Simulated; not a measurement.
Geometry (Å), basis def2-TZVPD:
```xyz
12

C     -2.24303     0.33675    -0.14787
C     -0.96105    -0.26758     0.33527
O      0.20433     0.52667    -0.30556
C      1.63582     0.10059    -0.14033
O      1.84975    -0.94376     0.30965
H     -2.34212     0.27323    -1.23087
H     -3.05674    -0.24167     0.29630
H     -2.36691     1.36897     0.18465
H     -0.79076    -0.18731     1.40525
H     -0.77702    -1.27677    -0.01762
H      2.27063     0.90073    -0.52783
H      0.03982     1.48104    -0.42503
```

Output of a run of the program:

```
Functional definition: CAM-B3LYP
integrals: 0.21 GiB planned
1247 factors; their error is unknown
integrals: 0.24 GiB planned
566 factors; integrals over basis functions are off by at most 1.7e-5 eV
mean field: 2.04 GiB planned
mean field evaluation 1: about -7298.3740 eV, gradient 8.4e1 eV
mean field evaluation 2: about -7293.0805 eV, gradient 1.0e2 eV
mean field evaluation 4: about -7310.5347 eV, gradient 5.7e0 eV
mean field evaluation 8: about -7310.5869 eV, gradient 3.9e-1 eV
mean field evaluation 16: about -7310.5642 eV, gradient 7.8e-3 eV
mean field -7310.56416722 eV, -268.6582778670 hartree, gradient 2.7e-5 eV, S^2 0.000000; 0 other end points of the search recorded, 0 dependent functions left out
the calculation of the forces begins
reference -7310.56429985 eV, -268.6582827411 hartree; 20, 20 occupied and 234, 234 virtual orbitals, 1247 factors
Total energy: -7310.56429985 eV, -268.6582827411 hartree
Atom 0 at    -2.243028     0.336750    -0.147866 Å, force     0.068616    -0.036096     0.033332 eV/Å
Atom 1 at    -0.961052    -0.267584     0.335269 Å, force     0.125207     0.130996    -0.126167 eV/Å
Atom 2 at     0.204332     0.526669    -0.305561 Å, force     0.061206    -0.168302     0.159029 eV/Å
Atom 3 at     1.635817     0.100588    -0.140328 Å, force    -0.175926    -0.296954     0.113428 eV/Å
Atom 4 at     1.849753    -0.943763     0.309649 Å, force    -0.133299     0.417758    -0.171428 eV/Å
Atom 5 at    -2.342124     0.273230    -1.230872 Å, force     0.005252     0.000890     0.026265 eV/Å
Atom 6 at    -3.056743    -0.241670     0.296300 Å, force     0.030920     0.021293    -0.014411 eV/Å
Atom 7 at    -2.366913     1.368975     0.184652 Å, force     0.008153    -0.024122    -0.010062 eV/Å
Atom 8 at    -0.790756    -0.187314     1.405253 Å, force    -0.006518    -0.000218    -0.018512 eV/Å
Atom 9 at    -0.777018    -1.276769    -0.017619 Å, force    -0.005873     0.009582     0.005248 eV/Å
Atom 10 at     2.270631     0.900730    -0.527829 Å, force     0.008465    -0.007301     0.007569 eV/Å
Atom 11 at     0.039822     1.481038    -0.425030 Å, force     0.013798    -0.047527    -0.004292 eV/Å
Dipole moment:    -0.111226     0.705334    -0.160124 e Å
```

### Question
Write an input that produces this run.

### Answer
One answer among several that fit: 
Input:
```yaml
crystal:
  periodic: [false, false, false]
  atoms:
    - {symbol: C, position_ang: [-2.24302844, 0.33675043, -0.14786613]}
    - {symbol: C, position_ang: [-0.96105170, -0.26758352, 0.33526853]}
    - {symbol: O, position_ang: [0.20433167, 0.52666858, -0.30556129]}
    - {symbol: C, position_ang: [1.63581688, 0.10058843, -0.14032817]}
    - {symbol: O, position_ang: [1.84975342, -0.94376257, 0.30964879]}
    - {symbol: H, position_ang: [-2.34212440, 0.27322980, -1.23087181]}
    - {symbol: H, position_ang: [-3.05674278, -0.24166963, 0.29629957]}
    - {symbol: H, position_ang: [-2.36691324, 1.36897478, 0.18465174]}
    - {symbol: H, position_ang: [-0.79075608, -0.18731429, 1.40525334]}
    - {symbol: H, position_ang: [-0.77701775, -1.27676885, -0.01761900]}
    - {symbol: H, position_ang: [2.27063122, 0.90073014, -0.52782893]}
    - {symbol: H, position_ang: [0.03982181, 1.48103801, -0.42503009]}
basis:
  gaussian:
    orbitals: def2-TZVPD
hamiltonian:
  xc: {name: CAM-B3LYP}
total_charge: 1
output: {forces: true}
```
